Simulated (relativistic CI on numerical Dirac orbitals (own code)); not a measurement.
## Np LXXXVII: computed level list

These numbers are calculated, not measured: Dirac-Coulomb-Breit CI, orbitals from a KLI potential per configuration, model QED, unscaled Slater integrals (own radial code, finite nucleus).

Configuration list (outside the closed core 1s2): 2s²2p³, 2s2p⁴, 2p⁵, 2s²2p²3s, 2s²2p²3p, 2p⁴3s, 2s²2p²3d, 2p⁴3p, 2p⁴3d, 2s2p³3s, 2s2p³3p, 2s2p³3d, 2s²2p²4s, 2s²2p²4p, 2s²2p²4d, 2s²2p²4f. Levels of other configurations are missing.

```
No.  Configuration  Term    J   E (eV)   %  Next component (%)  Landé g     jj configuration (%)
 41       2s²2p²3p   ⁴S°  3/2  19391.2  35              28 ²D°    1.413  2p1/2 2p3/2 3p3/2 (100)
 42       2s²2p²3p   ²D°  5/2  19399.5  68              15 ²F°    1.151  2p1/2 2p3/2 3p3/2 (100)
 43       2s²2p²3p   ²P°  1/2  19434.0  88               8 ⁴D°    0.581  2p1/2 2p3/2 3p3/2 (100)
 44       2s²2p²3d    ⁴F  5/2  19479.5  51               40 ²F    0.934  2p1/2 2p3/2 3d3/2 (100)
 45       2s²2p²3d    ⁴F  3/2  19480.2  43               26 ²P    0.912  2p1/2 2p3/2 3d3/2 (100)
 46       2s²2p²3d    ⁴D  1/2  19491.0  77               16 ²P    0.279  2p1/2 2p3/2 3d3/2 (100)
 47       2s²2p²3d    ²G  7/2  19496.0  57               25 ²F    0.970  2p1/2 2p3/2 3d3/2 (100)
 48       2s²2p²3d    ²D  5/2  19514.5  38               32 ²F    1.095  2p1/2 2p3/2 3d3/2 (100)
 49       2s²2p²3d    ²D  3/2  19520.5  48               24 ²P    1.075  2p1/2 2p3/2 3d3/2 (100)
 50       2s²2p²3d    ²P  1/2  19534.7  40               30 ⁴P    1.495  2p1/2 2p3/2 3d3/2 (100)
 51       2s²2p²3d    ⁴D  7/2  19755.3  44               34 ⁴F    1.291   2p1/2 2p3/2 3d5/2 (92)
 52       2s²2p²3d    ²G  9/2  19776.4  66               34 ⁴F    1.145  2p1/2 2p3/2 3d5/2 (100)
 53       2s²2p²3d    ²P  3/2  19780.0  43               22 ⁴P    1.315   2p1/2 2p3/2 3d5/2 (96)
 54       2s²2p²3d    ²F  5/2  19783.9  44               17 ⁴D    1.102  2p1/2 2p3/2 3d5/2 (100)
 55       2s²2p²3d    ²D  5/2  19799.5  50               31 ⁴P    1.264   2p1/2 2p3/2 3d5/2 (94)
 56       2s²2p²3d    ²F  7/2  19804.4  28       28 2s2p³3p ⁴D    1.265      2s 2p3/2 3p3/2 (55)
 57       2s²2p²3d    ²F  7/2  19814.2  45       19 2s2p³3p ⁴D    1.225   2p1/2 2p3/2 3d5/2 (63)
 58       2s²2p²3d    ²D  3/2  19817.6  23       20 2s2p³3p ²P    1.251      2s 2p3/2 3p3/2 (60)
 59       2s²2p²3d    ²D  3/2  19827.5  36               21 ²P    1.137   2p1/2 2p3/2 3d5/2 (64)
 60       2s²2p²3d    ²P  1/2  19828.0  54               38 ²S    1.259   2p1/2 2p3/2 3d5/2 (98)
 61        2s2p³3p    ⁴P  5/2  19847.3  36               28 ²D    1.366      2s 2p3/2 3p3/2 (95)
 62        2s2p³3p    ²P  1/2  19852.5  41               26 ⁴P    1.334      2s 2p3/2 3p3/2 (99)
 63       2s²2p²4s    ⁴P  1/2  19897.3  42               30 ²S    1.956          2p1/2^2 4s (93)
 64        2s2p³3d   ⁴D°  5/2  19937.8  30              19 ⁴F°    1.201     2s 2p3/2 3d3/2 (100)
 65        2s2p³3p    ²D  5/2  19939.8  34               29 ⁴P    1.246      2s 2p3/2 3p3/2 (99)
 66        2s2p³3d   ⁴D°  3/2  19946.4  30              20 ⁶D°    1.295     2s 2p3/2 3d3/2 (100)
 67        2s2p³3d   ²F°  7/2  19948.0  28              22 ⁴F°    1.171      2s 2p3/2 3d3/2 (99)
 68        2s2p³3d   ⁴P°  1/2  19955.4  46              23 ⁶D°    2.098     2s 2p3/2 3d3/2 (100)
 69       2s²2p²4p   ²P°  1/2  19963.6  47              37 ⁴D°    0.656       2p1/2^2 4p1/2 (98)
 70        2s2p³3p    ²P  3/2  19965.7  38               22 ²D    1.213      2s 2p3/2 3p3/2 (99)
 71        2s2p³3p    ⁴P  1/2  19978.3  35               28 ²P    1.733      2s 2p3/2 3p3/2 (93)
 72        2s2p³3d   ²D°  3/2  20063.9  40              22 ⁴F°    0.885      2s 2p3/2 3d3/2 (99)
 73        2s2p³3d   ²F°  5/2  20067.0  38              21 ⁴G°    0.908     2s 2p3/2 3d3/2 (100)
 74        2s2p³3d   ⁴D°  1/2  20084.0  43              41 ²P°    0.596      2s 2p3/2 3d3/2 (98)
 75        2s2p³3d   ⁴F°  9/2  20212.4  52              24 ⁶D°    1.298     2s 2p3/2 3d5/2 (100)
 76        2s2p³3d   ⁴D°  5/2  20245.8  29              29 ²D°    1.297     2s 2p3/2 3d5/2 (100)
 77        2s2p³3d   ⁴D°  7/2  20251.5  41              27 ²F°    1.273      2s 2p3/2 3d5/2 (99)
 78        2s2p³3d   ²D°  3/2  20264.6  32              26 ²P°    1.168      2s 2p3/2 3d5/2 (99)
 79        2s2p³3d   ²P°  1/2  20289.3  51              31 ⁴D°    0.790     2s 2p3/2 3d5/2 (100)
 80        2s2p³3d   ²F°  7/2  20352.5  36              29 ⁴D°    1.160     2s 2p3/2 3d5/2 (100)
 81        2s2p³3d   ²D°  5/2  20374.2  41              20 ⁴D°    1.136     2s 2p3/2 3d5/2 (100)
 82        2s2p³3d   ²P°  3/2  20377.3  33              25 ²D°    1.249      2s 2p3/2 3d5/2 (99)
 83       2s²2p²4p   ²P°  3/2  20479.9  36              19 ⁴D°    1.319       2p1/2^2 4p3/2 (99)
 84       2s²2p²4d    ²D  3/2  20522.6  44               31 ⁴F    0.785      2p1/2^2 4d3/2 (100)
 85       2s²2p²4d    ²D  5/2  20650.2  38               18 ⁴D    1.187      2p1/2^2 4d5/2 (100)
```

Energies count from the lowest computed level; ° marks odd parity. Filled j subshells are mostly left out of the jj labels.

The mean weight of the leading LS term, summed over parents, in these 45 levels is 43 %, and that of the leading jj configuration (from the same eigenvectors) 95 %, so the LS labels are nominal.

At this charge energies of transitions that change n are usually good to better than 1 %, and those within a shell (Δn = 0) to a few per cent.

LS names give the leading component of a level, which can be under half, so a name can repeat, a term be missing and a line seem to break the LS rules.

Timing: the run behind this took 0.77 s (wall time) on one thread (processor not recorded).
